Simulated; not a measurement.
Consider the substitution at a C–S bond: `C[S][Mg][S]C` + `[NH2][Al]([Cl])[Cl]` → `C[NH][Al]([Cl])[Cl]` + `C[S][Mg][SH]`.

Program: an electronic-structure code. Geometries: PBE0-D4/def2-TZVP. ΔE: electronic, gas phase. CCSD(T)/CBS is the MP2 limit (def2-TZVPP, def2-QZVPP) plus CCSD(T) − MP2 in def2-TZVPP, frozen cores. Functionals use def2-TZVPP. For Mg outer-core shells are correlated without core-valence functions, which leaves a few kJ/mol of doubt a bond. Each species was taken in one conformer, which may not be the lowest.

```csv
level,ΔE (kJ/mol)
PBE0,9.5
MP2/def2-TZVPP,10.1
CCSD/def2-TZVPP,5.7
HF/CBS(def2),5.9
```

What does CCSD(T)/CBS give? (Estimate.)

Computed: +10.8 kJ/mol. The listed levels differ from it by -1.3, -0.7, -5.1, -4.9 kJ/mol.

Largest T1 diagnostic among the species: 0.009.

CCSD(T)/CBS has its own doubt, a few kJ/mol and more with outer-core shells, so smaller differences from it don't rank the levels.

Wall times of runs on species here: PBE0-D4/def2-TZVP vibrational analysis (3 runs), 55 s to 1.8 min each. They ran on 2 to 4 threads of Arm Neoverse V2 or Intel Xeon 6975P-C (where recorded). Some shared hosts; development build.
